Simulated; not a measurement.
Values are calculated unless marked as measured or tabulated.
Task: Valence configurations of U2+ (all share [Rn]). Code: a radial shooting solver on a logarithmic mesh with Libxc functionals. Model: Dirac Kohn-Sham, PBE, spin-unpolarised, spherical densities, point nucleus; open shells are shared between the two j in proportion to 2j + 1. Order these by energy: 5f3.5 7s0.5; 5f2.5 6d0.5 7p1; 5f2 6d2; 5f2 7s1 7p1; 5f3 6d1; 5f3 7s1; 5f4; 5f3.5 6d0.5; 5f3 7p1; 5f3.5 7p0.5.

Result: From the lowest, in eV above it: 5f3.5 7s0.5 0.000; 5f4 0.123; 5f3.5 6d0.5 0.449; 5f3 7s1 0.611; 5f3 6d1 1.219; 5f3.5 7p0.5 2.308; 5f2 6d2 4.251; 5f3 7p1 5.468; 5f2.5 6d0.5 7p1 7.117; 5f2 7s1 7p1 9.696. NIST lists [Rn] 5f4 as the ground configuration; this level of theory puts 5f3.5 7s0.5 lower, by 0.123 eV. The energies are those of spherical spin-averaged densities, not of single terms.

Timing: 10 timed runs behind this took 0.29 to 0.34 s of wall time each (median 0.32 s), on one thread (processor not recorded).
